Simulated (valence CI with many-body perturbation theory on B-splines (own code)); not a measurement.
# Hs XXVIII: magnetic and hyperfine properties of the levels

Method: valence CI with perturbative core correlation (CI+MBPT): three valence electrons over a frozen Dirac-Fock core [Xe] 4f14 5d10, radial functions for each j: 7 s, 7 p, 7 d, 7 f, 4 g, 2 h, with the one-electron correlation potential Σ1 (screened to all orders), the two-electron term Σ2, the three-electron term Σ3, Breit, model QED; selected single and double excitations, second order for the rest, scaled by the run's own slope (own B-spline code, finite nucleus).

The last digits are not significant, and no measured levels were compared; by estimate large intervals hold to a few tenths of a per cent, small ones and those within an open d or f shell to about a per cent. Excitations out of the core, of the other parity, are not computed and may begin above about 146 eV (a cautious bound); beyond it only levels of the ground parity were kept, without lifetimes. The start configuration was taken from a lighter ion of the sequence.

A/g_I is the dipole constant over the nuclear g factor μ/I (μ in nuclear magnetons, uniformly magnetised nucleus), B/Q the quadrupole constant per barn. Both hold the static response of the core; the bare values leave it out. Large factors of s and p1/2 electrons are usually good to 5 to 10 %; those of open d and f shells near neutrality can be off by tens of per cent, and small factors of p3/2, d and f electrons come from cancelling terms and can be off by a factor of two or in sign, in half-filled shells by more. B is blank for J = 1/2, where it vanishes, and for nearly pure S terms. Energies count from the lowest level.

Levels are named by their leading jj configuration (3d3/2^4 stands for four electrons in 3d with j = 3/2), which in mixed levels can hold well under half, so a name can repeat and another be missing. Letters in brackets count levels of one name in rising energy.

```csv
Level,E (cm⁻¹),g,A/g_I (MHz),A/g_I bare,B/Q (MHz/b),B/Q bare
(5f5/2^3) J=9/2,0.0,0.803,5350,4730,850,704
(5f5/2^2 6s) J=7/2,21851,0.701,-157000,-149000,5390,4180
(5f5/2^3) J=3/2,24143,0.782,5410,4610,-450,-383
(5f5/2^2 6s) J=9/2,30669,0.984,154000,147000,5530,4290
(5f5/2^2 6s) J=3/2,36915,0.504,-285000,-271000,-2200,-1670
(5f5/2^3) J=5/2,38222,0.793,5430,4710,1020,805
(5f5/2^2 6s) J=5/2,43612,1.054,274000,260000,-3230,-2470
(5f5/2^2 5f7/2) J=11/2 [a],45544,0.977,3260,3620,2140,1490
(5f5/2^2 5f7/2) J=9/2 [a],59596,1.003,3000,3680,-2020,-1570
(5f5/2^2 5f7/2) J=13/2,66997,1.023,2750,3530,6060,4290
(5f5/2^2 5f7/2) J=5/2 [a],67397,0.997,3000,3390,-3640,-2740
(5f5/2^2 5f7/2) J=3/2 [a],67894,1.314,-762,1720,-1970,-1610
(5f5/2^2 5f7/2) J=7/2 [a],69743,0.999,3050,3660,-4570,-3420
(5f5/2 6s^2) J=5/2,71704,0.823,4050,4220,6140,4850
(5f5/2 5f7/2 6s) J=11/2 [a],75412,1.124,124000,118000,7070,5110
(5f5/2 5f7/2 6s) J=9/2 [a],78560,1.052,-11800,-10300,4390,3070
(5f5/2^2 5f7/2) J=7/2 [b],79019,1.068,2180,2930,2350,1580
(5f5/2^2 5f7/2) J=15/2,79793,1.044,2480,3480,10600,7450
(5f5/2^2 6s) J=1/2,80086,2.311,1370000,1300000,,
(5f5/2 5f7/2 6s) J=7/2 [a],80647,1.174,97800,93900,-742,-783
(5f5/2^2 5f7/2) J=1/2,87861,0.254,12100,9840,,
(5f5/2^2 5f7/2) J=3/2 [b],88065,1.061,2370,3500,1320,1110
(5f5/2^2 5f7/2) J=5/2 [b],88254,1.131,1510,3070,4190,3160
(5f5/2 5f7/2 6s) J=9/2 [b],88361,1.066,58400,56200,3390,2480
(5f5/2^2 5f7/2) J=11/2 [b],89323,1.051,2360,3230,4170,2740
(5f5/2 5f7/2 6s) J=5/2 [a],89561,1.017,-130000,-122000,-1250,-1110
(5f5/2 5f7/2 6s) J=7/2 [b],92898,0.988,-52800,-49500,-5.57,-50.8
(5f5/2^2 5f7/2) J=9/2 [b],95734,1.104,1760,2920,4170,2820
(5f5/2 5f7/2 6s) J=13/2,101000,1.165,114000,109000,11500,8320
(5f5/2 5f7/2^2) J=13/2 [a],103630,1.031,2630,3100,5320,3850
(5f5/2 5f7/2 6s) J=3/2 [a],106650,1.366,15800,16300,2800,1940
(5f5/2 5f7/2 6s) J=5/2 [b],106710,1.272,238000,227000,-3620,-2810
(5f5/2 5f7/2 6s) J=11/2 [b],110090,0.981,-101000,-95300,12700,9350
(5f5/2 5f7/2^2) J=9/2 [a],115450,1.074,2140,3150,-3020,-2160
(5f5/2 5f7/2^2) J=7/2 [a],116870,1.141,1610,2600,2350,1630
(5f5/2 5f7/2 6s) J=3/2 [b],117360,1.266,169000,162000,-2390,-1780
(5f5/2 5f7/2^2) J=15/2,118600,1.076,2080,2980,8630,6090
(5f5/2 5f7/2^2) J=11/2 [a],120320,1.085,1960,2740,1350,793
(5f5/2 5f7/2^2) J=7/2 [b],120580,1.092,2260,2980,2070,1480
(5f5/2 5f7/2^2) J=3/2 [a],122440,1.263,-186,1280,-815,-501
```

Time and hardware: the calculation behind this needed 3.3 min on one thread of Arm Neoverse N1. The host was shared with other jobs, which can slow a run.
